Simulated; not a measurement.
Results of a calculation; reference values are marked as such.
Species: Rn III. Configuration: [Hg] 6p4. Level of theory: Dirac Kohn-Sham, LDA (Slater exchange, Perdew-Wang correlation), spin-unpolarised, spherical densities, finite nucleus; open shells fill j = l - 1/2 first; Fermi nuclear charge, rms radius 5.6915 fm (a radial shooting solver on a logarithmic mesh with Libxc functionals).

Spin-orbit splittings of the eigenvalues, e(l+1/2) - e(l-1/2), with zeta = 2 splitting/(2l+1) and mean radii in bohr:

shell  occ.  splitting (eV)  zeta (eV)  <r> j=l-1/2  <r> j=l+1/2
2p        6            2748       1832      0.05104      0.06046
3p        6           621.3      414.2       0.1533       0.1704
3d       10           130.2      52.08       0.1475       0.1527
4p        6           156.4      104.3       0.3564       0.3919
4d       10           29.16      11.66       0.3926       0.4036
4f       14           7.047      2.013       0.4044       0.4102
5p        6           32.98      21.99       0.8105       0.8952
5d       10           4.466      1.786        1.055        1.090
6p        4           4.409      2.939        2.078        2.323

Cost: the run behind this took 0.22 s on one thread (processor not recorded).
